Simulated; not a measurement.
A nudged elastic band was laid between two geometries of C2H8AlNSi (13 atoms, charge 0, multiplicity 1).

Method: RKS PBE0-D4/def2-SVP.

```yaml
movable_images: 5
climbing_image: yes
spring: 5.0 eV/Å²
optimiser: quadratic models (default)
start_path: IDPP
force_threshold: 0.05 eV/Å
iteration_limit: 60
end_points: relaxed
```

Initial state:

```xyz
13
Properties=species:S:1:pos:R:3
C -2.621 1.388 0.696
Al -0.820 0.724 0.350
N 0.378 -0.305 1.184
Si 1.305 0.069 -0.294
C 1.800 -1.400 -1.366
H -3.027 0.977 1.634
H -3.306 1.117 -0.124
H -2.626 2.488 0.772
H 0.641 -0.856 1.995
H 2.561 0.867 -0.062
H 2.580 -1.999 -0.868
H 2.214 -1.050 -2.326
H 0.941 -2.054 -1.578
```

Final state:

```xyz
13
Properties=species:S:1:pos:R:3
C -2.586 0.944 1.305
Al -0.840 0.595 0.511
N 0.735 -0.054 1.045
Si 1.129 0.274 -0.664
C 1.641 -1.211 -1.705
H -2.623 0.616 2.356
H -3.384 0.421 0.753
H -2.822 2.020 1.274
H 1.322 -0.420 1.789
H 2.188 1.324 -0.873
H 0.929 -2.043 -1.598
H 2.641 -1.567 -1.408
H 1.691 -0.933 -2.770
```

Task: What changes between the two ends?

Result: No bond is made or broken. The dihedral Al2–Si4–C5–H11 goes from -129 to -8°. The two ends are copies of one structure, up to a mirror image or an exchange of like atoms.

Task: What energy profile does the band end with?

Result: The forces met the threshold. The highest image is number 3 of 0 to 6, 0.054 eV above the ends, which have the same energy within 2 meV. A vibrational analysis at the climbing image gives one clearly imaginary mode, 149i cm⁻¹: a first-order saddle point.

```csv
image,path coordinate (Å),energy (eV),dihedral Al2–Si4–C5–H11 (°)
0,0.00,0.000,-129
1,0.58,0.013,-109
2,1.16,0.040,-88
3,1.75,0.054,-68
4,2.34,0.040,-48
5,2.93,0.013,-28
6,3.53,0.000,-8
```

Task: What is the geometry of the highest image?

Result: 
```xyz
13
Properties=species:S:1:pos:R:3
C -2.604 1.006 1.210
Al -0.835 0.616 0.485
N 0.691 -0.101 1.067
Si 1.172 0.261 -0.614
C 1.672 -1.232 -1.666
H -2.701 0.648 2.247
H -3.394 0.531 0.606
H -2.797 2.091 1.201
H 1.237 -0.498 1.827
H 2.262 1.291 -0.733
H 1.773 -2.113 -1.012
H 2.632 -1.062 -2.177
H 0.913 -1.472 -2.426
```

Task: What are the harmonic wavenumbers there?

Result: 149i, 17, 98, 137, 188, 228, 381, 544, 585, 632, 645, 659, 707, 728, 743, 771, 876, 903, 963, 1203, 1246, 1417, 1419, 1423, 1434, 2156, 3050, 3055, 3154, 3158, 3162, 3169, 3605 cm⁻¹.

Run time: 63 s on 2 threads of Arm Neoverse V2, on a shared host, peak memory 0.27 GiB.
